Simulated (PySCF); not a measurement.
**A survey of ³³S NMR shifts**

Calculated, not measured (PySCF 2.14): PBE0/pcSseg-1 with gauge-including orbitals, GFN2-xTB geometry. In vacuum, relativity neglected, single conformer, rapidly exchanging positions averaged.

Shieldings were converted by a linear fit to measured shifts: ³³S (scatter 33.3 ppm rms vs sulfate, solution or neat liquid). A few per cent of atoms miss by over 2 rms, more outside the fitted compound classes.

Problem. Give the ³³S shifts of `Cn1cc(S(C)(=O)=O)cn1`, `C[C@@H](S)C[C@H](F)[SiH2]F`, `CS[C@@H](F)[SiH2]CCF`, `Cc1nc[nH]c1S(C)(=O)=O`.

Solution. 
```csv
compound,environment,δ (ppm)
Cn1cc(S(C)(=O)=O)cn1,sulfone sulfur,-53
C[C@@H](S)C[C@H](F)[SiH2]F,thiol sulfur,-345
CS[C@@H](F)[SiH2]CCF,sulfide sulfur,-295
Cc1nc[nH]c1S(C)(=O)=O,sulfone sulfur,-53
```

Problem. Match the shifts 610, -29, -318, -456 ppm to `C=CC/C(=C/C)[S@@](C)=O`, `[SiH3]C1([SiH3])CCSC1`, `C[SiH](C)SCC(F)F`, `FC(F)[C@H]1CC(=S)C[SiH2]1`.

Solution. 610: FC(F)[C@H]1CC(=S)C[SiH2]1 (thione sulfur); -29: C=CC/C(=C/C)[S@@](C)=O (sulfoxide sulfur); -318: [SiH3]C1([SiH3])CCSC1 (sulfide sulfur); -456: C[SiH](C)SCC(F)F (sulfur bonded to C, Si).

Timing: 8 timed runs behind this (PBE0/pcSseg-1 NMR shielding; inputs of 17 to 21 atoms) took 34 to 76 s of wall time each (median 44 s), on one thread of various AMD EPYC, Arm Neoverse and Intel Xeon processors (where recorded). Some hosts were shared with other jobs, which can slow a run.
